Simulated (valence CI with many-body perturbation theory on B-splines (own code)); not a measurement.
Fr¹⁴⁺: E2, M1 decay

Method: relativistic CI+MBPT: five valence electrons over a frozen Dirac-Fock core [Xe] 4f14, a basis of 7 s, 7 p, 8 d, 6 f, 4 g, 1 h functions for each j, with the one-electron correlation potential Σ1 (screened to all orders), the two-electron term Σ2, the three-electron term Σ3, Breit, model QED; selected single and double excitations, second order for the rest, scaled by the run's own slope (own B-spline code, finite nucleus).

No measured spectrum was set against this ion. As an estimate, terms of the open shell hold to 2 to 4 % of their energy, and close levels can change places. Among the levels kept, up to 850 cm⁻¹ of a level comes from second order outside the variational space, and about a tenth of that is noise between levels of different J, which matters for small intervals. Excitations out of the core, of the other parity, are not computed and may begin above about 62.1 eV (a cautious bound); beyond it only levels of the ground parity were kept, without lifetimes.

Lines 51 to 100 of 120 in falling wavelength, among levels below 500790 cm⁻¹, chosen from the decays that carry over 1 % of a level's rate. Wavelengths and rates use the calculated energies, so an error of 2000 cm⁻¹ moves a line at 2089 Å by 4.2 % and its rate by three times that or more. Electric multipoles are in the length gauge, E1 and E2 with the static RPA response of the core. S is in atomic units (e²a₀⁴ for E2 and M2, e²a₀⁶ for E3), for M1 in squared Bohr magnetons. Weak lines are less certain than strong ones. Lines between different terms over intervals too small for the method are left out, as are lines whose strength nearly cancels. Where a level lies close to another of its J and parity, the split of strength between their lines is uncertain.

Levels are named by their leading jj configuration (3d3/2^4 stands for four electrons in 3d with j = 3/2), which in mixed levels can hold well under half, so a name can repeat and another be missing. Letters in brackets count levels of one name in rising energy.

```tsv
λ vac (Å)	Upper	Lower	Type	A (s⁻¹)	S (a.u.)
2089	(5d3/2 5d5/2^4) J=7/2 [a]	(5d3/2^2 5d5/2^3) J=5/2 [b]	M1	8.57e+02	2.32e+00
2065	(5d3/2^2 5d5/2^3) J=5/2 [c]	(5d3/2^3 5d5/2^2) J=7/2 [b]	M1	7.47e+02	1.46e+00
2032	(5d3/2 5d5/2^4) J=5/2 [a]	(5d3/2^2 5d5/2^3) J=7/2 [a]	M1	1.35e+03	2.53e+00
2020	(5d3/2^2 5d5/2^3) J=13/2	(5d3/2^3 5d5/2^2) J=11/2	M1	2.95e+02	1.26e+00
1978	(5d3/2^3 5d5/2^2) J=7/2 [a]	(5d3/2^4 5d5/2) J=5/2	M1	7.42e+02	1.70e+00
1962	(5d3/2^2 5d5/2^3) J=5/2 [a]	(5d3/2^3 5d5/2^2) J=5/2 [a]	M1	3.42e+03	5.74e+00
1938	(5d3/2^2 5d5/2^3) J=3/2 [a]	(5d3/2^3 5d5/2^2) J=3/2 [a]	M1	2.00e+03	2.15e+00
1913	(5d3/2 5d5/2^4) J=3/2 [a]	(5d3/2^2 5d5/2^3) J=5/2 [b]	M1	6.75e+02	7.01e-01
1912	(5d3/2^3 5d5/2^2) J=3/2 [a]	(5d3/2^4 5d5/2) J=5/2	M1	2.38e+03	2.47e+00
1860	(5d3/2^2 5d5/2^3) J=5/2 [b]	(5d3/2^3 5d5/2^2) J=3/2 [a]	M1	3.25e+02	4.64e-01
1837	(5d3/2 5d5/2^4) J=3/2 [a]	(5d3/2^2 5d5/2^3) J=3/2 [a]	M1	1.96e+03	1.80e+00
1836	(5d3/2 5d5/2^4) J=11/2	(5d3/2^2 5d5/2^3) J=13/2	M1	6.14e+02	1.69e+00
1814	(5d3/2^3 5d5/2^2) J=3/2 [b]	(5d3/2^3 5d5/2^2) J=5/2 [a]	M1	1.25e+02	1.11e-01
1802	(5d3/2^2 5d5/2^3) J=5/2 [b]	(5d3/2^3 5d5/2^2) J=7/2 [a]	M1	6.31e+02	8.21e-01
1787	(5d3/2^2 5d5/2^3) J=7/2 [b]	(5d3/2^3 5d5/2^2) J=5/2 [b]	M1	3.51e+01	5.94e-02
1785	(5d3/2 5d5/2^4) J=7/2 [a]	(5d3/2^2 5d5/2^3) J=9/2 [a]	M1	1.85e+03	3.12e+00
1778	(5d3/2^2 5d5/2^3) J=9/2 [b]	(5d3/2^3 5d5/2^2) J=9/2	M1	1.87e+03	3.89e+00
1777	(5d3/2^2 5d5/2^3) J=5/2 [d]	(5d3/2^2 5d5/2^3) J=5/2 [b]	M1	6.37e+02	7.95e-01
1723	(5d3/2 5d5/2^4) J=5/2 [a]	(5d3/2^2 5d5/2^3) J=5/2 [a]	M1	4.84e+03	5.50e+00
1714	(5d3/2 5d5/2^4) J=3/2 [a]	(5d3/2^2 5d5/2^3) J=1/2 [a]	M1	1.81e+03	1.35e+00
1713	(5d3/2^2 5d5/2^3) J=7/2 [b]	(5d3/2^3 5d5/2^2) J=9/2	M1	4.62e+02	6.89e-01
1710	(5d3/2^2 5d5/2^3) J=7/2 [c]	(5d3/2^3 5d5/2^2) J=7/2 [b]	M1	7.26e+02	1.08e+00
1705	(5d3/2^2 5d5/2^3) J=3/2 [b]	(5d3/2^3 5d5/2^2) J=1/2	M1	2.64e+02	1.94e-01
1689	(5d3/2^3 5d5/2^2) J=9/2	(5d3/2^4 5d5/2) J=5/2	E2	7.70e-01	9.44e-02
1672	(5d3/2^2 5d5/2^3) J=7/2 [a]	(5d3/2^3 5d5/2^2) J=5/2 [a]	M1	3.78e+02	5.24e-01
1651	(5d3/2 5d5/2^4) J=11/2	(5d3/2^2 5d5/2^3) J=9/2 [a]	M1	7.91e+02	1.59e+00
1641	(5d3/2^2 5d5/2^3) J=9/2 [b]	(5d3/2^3 5d5/2^2) J=11/2	M1	6.32e+02	1.04e+00
1626	(5d3/2 5d5/2^4) J=7/2 [a]	(5d3/2^2 5d5/2^3) J=7/2 [a]	M1	1.62e+03	2.07e+00
1623	(5d3/2^2 5d5/2^3) J=3/2 [b]	(5d3/2^3 5d5/2^2) J=5/2 [b]	M1	3.27e+02	2.07e-01
1622	(5d3/2^3 5d5/2^2) J=5/2 [b]	(5d3/2^4 5d5/2) J=5/2	M1	5.40e+00	5.13e-03
1622	(5d3/2^3 5d5/2^2) J=5/2 [b]	(5d3/2^4 5d5/2) J=5/2	E2	5.29e+00	3.19e-01
1583	(5d3/2 5d5/2^4) J=11/2	(5d3/2^2 5d5/2^3) J=11/2	M1	2.79e+03	4.93e+00
1566	(5d3/2^2 5d5/2^3) J=1/2 [b]	(5d3/2^3 5d5/2^2) J=1/2	M1	9.23e+02	2.63e-01
1547	(5d3/2^3 5d5/2^2) J=1/2	(5d3/2^4 5d5/2) J=5/2	E2	1.66e+00	2.63e-02
1541	(5d3/2^2 5d5/2^3) J=9/2 [b]	(5d3/2^3 5d5/2^2) J=7/2 [a]	M1	6.16e+02	8.36e-01
1495	(5d3/2^2 5d5/2^3) J=5/2 [c]	(5d3/2^3 5d5/2^2) J=3/2 [a]	M1	4.98e+02	3.70e-01
1492	(5d3/2^2 5d5/2^3) J=7/2 [b]	(5d3/2^3 5d5/2^2) J=7/2 [a]	M1	2.87e+01	2.83e-02
1479	(5d3/2^2 5d5/2^3) J=7/2 [c]	(5d3/2^3 5d5/2^2) J=5/2 [b]	M1	3.79e+02	3.64e-01
1457	(5d3/2^2 5d5/2^3) J=5/2 [c]	(5d3/2^3 5d5/2^2) J=7/2 [a]	M1	1.39e+03	9.56e-01
1441	(5d3/2^2 5d5/2^3) J=9/2 [c]	(5d3/2^3 5d5/2^2) J=7/2 [b]	M1	7.59e+02	8.42e-01
1428	(5d3/2^2 5d5/2^3) J=7/2 [c]	(5d3/2^3 5d5/2^2) J=9/2	M1	8.11e+02	7.01e-01
1422	(5d3/2 5d5/2^4) J=7/2 [a]	(5d3/2^2 5d5/2^3) J=5/2 [a]	M1	2.07e+02	1.77e-01
1417	(5d3/2 5d5/2^4) J=3/2 [a]	(5d3/2^3 5d5/2^2) J=3/2 [b]	M1	5.79e+01	2.44e-02
1413	(5d3/2^3 5d5/2^2) J=7/2 [b]	(5d3/2^4 5d5/2) J=5/2	M1	7.44e+01	6.22e-02
1409	(5d3/2^2 5d5/2^3) J=3/2 [b]	(5d3/2^3 5d5/2^2) J=3/2 [a]	M1	5.01e+02	2.08e-01
1404	(5d3/2^2 5d5/2^3) J=3/2 [a]	(5d3/2^3 5d5/2^2) J=5/2 [a]	M1	1.62e+03	6.64e-01
1341	(5d3/2^2 5d5/2^3) J=5/2 [d]	(5d3/2^3 5d5/2^2) J=3/2 [b]	M1	6.73e+02	3.61e-01
1338	(5d3/2 5d5/2^4) J=3/2 [a]	(5d3/2^2 5d5/2^3) J=5/2 [a]	M1	5.68e+02	2.02e-01
1312	(5d3/2^2 5d5/2^3) J=1/2 [b]	(5d3/2^3 5d5/2^2) J=3/2 [a]	M1	1.86e+03	3.12e-01
1250	(5d3/2 5d5/2^4) J=5/2 [a]	(5d3/2^3 5d5/2^2) J=5/2 [b]	M1	8.05e+02	3.49e-01
```

The calculation behind this took 50 min of wall time on one thread of Arm Neoverse N1. The host was shared, so the time is rough.
